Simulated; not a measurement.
Values are calculated unless marked as measured or tabulated.
Ac40+, configuration [Kr] 4d10 4f3 (the NIST ground configuration). Level of theory: Dirac Kohn-Sham, PBE, spin-unpolarised, spherical densities, finite nucleus; open shells fill j = l - 1/2 first; Fermi nuclear charge, rms radius 5.6697 fm (a radial shooting solver on a logarithmic mesh with Libxc functionals).

Spin-orbit splittings of the eigenvalues, e(l+1/2) - e(l-1/2), with zeta = 2 splitting/(2l+1) and mean radii in bohr:

shell	occ.	splitting (eV)	zeta (eV)	<r> j=l-1/2	<r> j=l+1/2
2p	6	3250	2166	0.04833	0.05815
3p	6	750.3	500.2	0.1448	0.1621
3d	10	155.0	61.99	0.1401	0.1452
4p	6	221.6	147.7	0.3180	0.3466
4d	10	44.26	17.70	0.3369	0.3449
4f	3	12.86	3.675	0.3181	0.3216
5p	0	85.25	56.83	0.5828	0.6212

The run behind this took 0.13 s (wall time) on one thread (processor not recorded).
